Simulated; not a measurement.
`BS[SiH2]BC` + H₂ → BH₃ + `CB[SiH2]S`  (hydrogenolysis of a B–S bond)

Computed with an electronic-structure code on PBE0-D4/def2-TZVP structures; ΔE is electronic, products minus reactants. CBS: MP2 limit from def2 TZ/QZ plus the TZ coupled-cluster correction, frozen cores. This one scheme is used for every species. Functionals use def2-TZVPP. B3LYP here is the variant with VWN-RPA as its local correlation; programs differ in this. Each species was taken in one conformer, which may not be the lowest.

**Question.** Is it downhill or uphill in electronic energy at CCSD(T)/CBS, and by how much? (Best estimate.)

**Answer.** The program gave: Uphill: ΔE = +0.83 eV.

**Question.** What do these levels give: ωB97X-V, ωB97M-V, PBE0, B3LYP, MP2/def2-TZVPP, SCS-MP2/def2-TZVPP? (Best estimate.)

**Answer.** Computed: ωB97X-V 0.77, ωB97M-V 0.81, PBE0 0.83, B3LYP 0.74, MP2/def2-TZVPP 0.89, SCS-MP2/def2-TZVPP 0.78 eV.

Largest T1 diagnostic among the species: 0.014.

In def2-TZVPP, CCSD(T) changes the Hartree–Fock value by +0.39 eV (the triples alone add +0.09 eV) and MP2 changes it by +0.47 eV. From PBE to PBE0 (25 % exact exchange), in def2-TZVPP and without D4, ΔE moves by −0.10 eV.

Wall times of runs on species here (2 to 13 atoms): B97M-V/def2-TZVPP single point (3 runs), 0.15 to 12 s each on 2 threads; CCSD(T)/def2-TZVPP single point (4 runs), 0.1 s to 6 min each on 2 to 4 threads. They ran on Arm Neoverse N1 or Arm Neoverse V2 (where recorded). Some hosts were shared, so the times are rough. The program was a development build.
